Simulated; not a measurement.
Input (CCSD(T)/def2-SVPD):

Input:
```yaml
crystal:
  periodic: [false, false, false]
  atoms:
    - {symbol: Si, position_ang: [-0.00000000, -0.00000000, -1.95292654]}
    - {symbol: I, position_ang: [0.00000000, 0.00000000, 0.51586739]}
basis:
  gaussian:
    orbitals: def2-SVPD
magnetization: {spin_polarized: true, initial_magnetization: 1}
correlation: {method: ccsd_t, electrons: outside_noble_gas}
output: {forces: true}
```

Output:

```
Functional definition: HF
integrals: 0.05 GiB planned
672 factors; integrals over basis functions are off by at most 3.7e-4 eV
mean field: 0.20 GiB planned
mean field evaluation 1: about -15930.8909 eV, gradient 7.4e0 eV
mean field evaluation 2: about -15930.9202 eV, gradient 7.4e0 eV
mean field evaluation 4: about -15931.5708 eV, gradient 1.2e0 eV
mean field evaluation 8: about -15931.6073 eV, gradient 7.9e-2 eV
mean field evaluation 16: about -15930.8907 eV, gradient 7.4e0 eV
mean field evaluation 32: about -15931.6076 eV, gradient 1.1e-5 eV
mean field evaluation 64: about -15926.5155 eV, gradient 7.4e0 eV
mean field evaluation 96: about -15928.2895 eV, gradient 1.5e0 eV
mean field evaluation 128: about -15927.9331 eV, gradient 2.9e0 eV
mean field evaluation 160: about -15927.5848 eV, gradient 1.6e0 eV
mean field evaluation 192: about -15926.6638 eV, gradient 2.4e-3 eV
mean field evaluation 224: about -15928.5746 eV, gradient 4.3e-4 eV
mean field evaluation 256: about -15928.4561 eV, gradient 7.0e-2 eV
mean field -15931.60759002 eV, -585.4757801017 hartree, gradient 2.9e-6 eV, S^2 0.771578; 7 other end points of the search recorded, 0 dependent functions left out
determinant -15931.60759002 eV, -585.4757801017 hartree, with singles and doubles -15936.74521833 eV, -585.6645844596 hartree
determinant -15928.57457117 eV, -585.3643187148 hartree, with singles and doubles -15933.61112982 eV, -585.5494088314 hartree
determinant -15928.49081693 eV, -585.3612408035 hartree, with singles and doubles -15933.52252936 eV, -585.5461528244 hartree
determinant -15928.34331821 eV, -585.3558203252 hartree, with singles and doubles -15932.95307433 eV, -585.5252257380 hartree
14 core orbitals not correlated
reference -15931.60759002 eV, -585.4757801017 hartree; 6, 5 occupied and 39, 40 virtual orbitals, 672 factors
densities: 0.19 GiB planned
second order -4.43052556 eV of doubles, -0.00000000 eV of singles
coupled cluster: 0.15 GiB planned
cycle   1  -5.13359972 eV  change   -9.4e-2 eV  update   1.6e-2
cycle   2  -5.14010605 eV  change   -6.5e-3 eV  update   4.9e-3
cycle   3  -5.14112278 eV  change   -1.0e-3 eV  update   1.8e-3
cycle   4  -5.14195376 eV  change   -8.3e-4 eV  update   6.0e-4
cycle   5  -5.14213961 eV  change   -1.9e-4 eV  update   2.6e-4
cycle   6  -5.14229325 eV  change   -1.5e-4 eV  update   1.1e-4
cycle   7  -5.14230447 eV  change   -1.1e-5 eV  update   4.2e-5
cycle   8  -5.14230098 eV  change    3.5e-6 eV  update   1.3e-5
cycle   9  -5.14229653 eV  change    4.4e-6 eV  update   4.7e-6
cycle  10  -5.14229619 eV  change    3.5e-7 eV  update   1.6e-6
cycle  11  -5.14229615 eV  change    3.2e-8 eV  update   6.0e-7
cycle  12  -5.14229626 eV  change   -1.1e-7 eV  update   2.6e-7
perturbative correction -0.19274903 eV, -0.0070833963 hartree
the calculation of the forces begins
Total energy: -15936.94263531 eV, -585.6718394001 hartree
Atom 0 at    -0.000000    -0.000000    -1.952927 Å, force    -0.000000    -0.000000    -0.216611 eV/Å
Atom 1 at     0.000000     0.000000     0.515867 Å, force     0.000000     0.000000     0.216611 eV/Å
Dipole moment:    -0.000000     0.000000    -0.146594 e Å
```
